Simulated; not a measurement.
Basis sets compared for diborane mono Et (C2H10B2). Total charge 0; singlet. Geometry PBE-D4/def2-SVP. The program on 4 threads of Arm Neoverse V2 on a shared host; times are rough, and most runs start from earlier orbitals.

```xyz
14

B    -0.583   -0.054   -0.886
C    -0.264   -1.133    0.229
C     0.631   -0.728    1.403
H    -1.288   -0.338   -1.835
H     0.544    0.524   -1.385
B     0.033    1.626   -0.870
H     0.745    2.004    0.036
H    -0.279    2.363   -1.780
H    -1.068    1.105   -0.362
H     0.161   -2.018   -0.299
H    -1.248   -1.507    0.598
H     0.199    0.120    1.974
H     0.783   -1.563    2.118
H     1.634   -0.400    1.060
```

Binding counts from free atoms (B doublet, C triplet, H doublet) in the same basis, without a counterpoise term.

```json
{"level": "PBE-D4/def2-SVP", "functions": "106", "energy (Eh)": "-131.6022", "HOMO (eV)": "-7.27", "LUMO (eV)": "-1.53", "binding per atom (eV)": "3.79", "wall time": "0.75 s"}
{"level": "PBE-D4/def2-TZVP", "functions": "184", "energy (Eh)": "-131.7464", "HOMO (eV)": "-7.35", "LUMO (eV)": "-1.60", "binding per atom (eV)": "3.77", "wall time": "1.3 s"}
{"level": "r2SCAN-D4/def2-TZVP", "functions": "184", "energy (Eh)": "-131.8651", "HOMO (eV)": "-7.64", "LUMO (eV)": "-1.26", "binding per atom (eV)": "3.74", "wall time": "2.5 s"}
{"level": "PBE0-D4/def2-SVP", "functions": "106", "energy (Eh)": "-131.6448", "HOMO (eV)": "-8.69", "LUMO (eV)": "-0.54", "binding per atom (eV)": "3.77", "wall time": "0.85 s"}
{"level": "PBE0-D4/def2-TZVP (with forces)", "functions": "184", "energy (Eh)": "-131.7831", "HOMO (eV)": "-8.72", "LUMO (eV)": "-0.60", "binding per atom (eV)": "3.74", "wall time": "2.3 s"}
```

(1) Estimate the rows for PBE-D4/def2-TZVPD, r2SCAN-D4/def2-TZVPD, PBE0-D4/def2-TZVPD.

Answers

(1) 
```csv
level,functions,energy (Eh),HOMO (eV),LUMO (eV),binding per atom (eV),wall time
PBE-D4/def2-TZVPD,238,-131.7469,-7.36,-1.61,3.77,2.3 s
r2SCAN-D4/def2-TZVPD,238,-131.8655,-7.65,-1.26,3.74,4.7 s
PBE0-D4/def2-TZVPD,238,-131.7835,-8.72,-0.61,3.74,2.5 s
```
